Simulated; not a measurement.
Reactions of CH$_{5}$NTe, SMILES `NC[TeH]`.

Isolated molecules relaxed with PBE0-D4/def2-TZVP; ΔE leaves out vibrations. CBS: MP2 limit from def2 TZ/QZ plus the TZ coupled-cluster correction, frozen cores. This one scheme is used for every species. Functionals use def2-TZVPP. B3LYP here is the variant with VWN-RPA as its local correlation; programs differ in this. Elements past krypton have def2 core potentials. For Te outer-core shells are correlated without core-valence functions, which leaves a few kJ/mol of doubt a bond. One conformer a species, not always the lowest.

```
                                             reaction  ωB97M-V (eV)  r2SCAN-D4 (eV)  HF/CBS(def2) (eV)  B3LYP-D4 (eV)
            `NC[TeH]` + `C#CN` → `NC#C[TeH]` + CH₃NH₂         -0.20           -0.24              -0.26          -0.21
                    `NC[TeH]` + CH₃OH → `COCN` + H₂Te         -0.04           -0.04              -0.10           0.00
        `NC[TeH]` + `BCC(N)F` → `NC(F)[TeH]` + `BCCN`          0.39            0.33               0.46           0.35
            `NC[TeH]` + `OBO` → `OB(O)[TeH]` + CH₃NH₂         -0.68           -0.74              -0.68          -0.64
   `NC[TeH]` + `O[SiH2]F` → `O[SiH](F)[TeH]` + CH₃NH₂         -1.00           -1.04              -0.98          -0.97
                   `NC[TeH]` + `CBO` → `CBOCN` + H₂Te          0.21            0.23               0.09           0.23
          `NC[TeH]` + `OC=S` → `OC(=S)[TeH]` + CH₃NH₂         -0.04           -0.17               0.07          -0.10
      `NC[TeH]` + `N[SiH2]S` → `N[SiH2][TeH]` + `NCS`          0.10            0.09               0.09           0.12
`NC[TeH]` + `CN[SiH2]CCl` → `ClC[SiH2][TeH]` + `CNCN`         -0.06           -0.11              -0.04          -0.03
            `NC[TeH]` + `CC=N` → `C/C=N\C[TeH]` + NH₃         -0.20           -0.25              -0.02          -0.24
```

(1) Give the CCSD(T)/CBS values in the same order. (Best estimate.)

Largest T1 diagnostic: 0.018, for `OC=S`.

## Answers

(1) The program gave: -0.18, 0.08, 0.40, -0.67, -0.96, 0.31, -0.08, 0.12, -0.05, -0.25 eV.

Wall times of runs on species here (3 to 13 atoms): PBE0-D4/def2-TZVPP single point (27 runs), 0.25 to 21 s each on 2 to 4 threads; r2SCAN-D4/def2-TZVPP single point (27 runs), 0.6 to 29 s each on 2 to 4 threads; PBE0-D4/def2-TZVP relaxation (27 runs), 1.4 s to 2.8 min each on 2 to 4 threads; PBE0-D4/def2-TZVP vibrational analysis (20 runs), 1.5 s to 2.9 min each on 2 threads. They ran on various AMD EPYC, Arm Neoverse and Intel Xeon processors (where recorded). Some hosts were shared, so the times are rough. The program was a development build.
